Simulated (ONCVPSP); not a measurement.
## Building the ONCV potential for Al (PBE, scalar-relativistic).

The input file (ONCVPSP 4.0.1):

```
# ATOM AND REFERENCE CONFIGURATION
# atsym  z   nc   nv     iexc    psfile
  Al 13.00    3    2        4      upf
#
#   n    l    f
    1    0    2.00
    2    0    2.00
    2    1    6.00
    3    0    2.00
    3    1    1.00
#
# PSEUDOPOTENTIAL AND OPTIMIZATION
# lmax
    1
#
#   l,   rc,      ep,       ncon, nbas, qcut
    0    2.25    0.00    4    8    3.50
    1    2.05    0.00    4    7    3.70
#
# LOCAL POTENTIAL
# lloc, lpopt,  rc(5),   dvloc0
    0    5    2.25    0.00
#
# VANDERBILT-KLEINMAN-BYLANDER PROJECTORs
# l, nproj, debl
    0    0    1.40
    1    2    2.90
#
# MODEL CORE CHARGE
# icmod, fcfact, rcfact
    3    5.25    1.50
#
# LOG DERIVATIVE ANALYSIS
# epsh1, epsh2, depsh
   -2.00    5.00    0.02
#
# OUTPUT GRID
# rlmax, drl
    6.00    0.01
#
# TEST CONFIGURATIONS
# ncnf
    4
# nvcnf
#   n    l    f
    2
    3    0    2.00
    3    1    0.00
#
    2
    3    0    1.00
    3    1    0.00
#
    2
    3    0    2.00
    3    1    0.50
#
    2
    3    0    0.00
    3    1    3.00
#
```

Command:

```bash
oncvpsp.x < Al.dat > Al.out
```

Resulting log (shortened: citation, most of the input echo, consistency checks and plot data are left out):

```
ONCVPSP  (Optimized Norm-Conservinng Vanderbilt PSeudopotential)
scalar-relativistic version 4.0.1

test_data: rc < rc(lloc) for l = 1.  Not allowed.
ERROR: test_data found   1 ERROR; stopping
```

The run stopped because the input breaks a rule of the program: no channel may have a smaller radius than the local channel.

The run took about 0.01 s on one core of a shared server CPU.
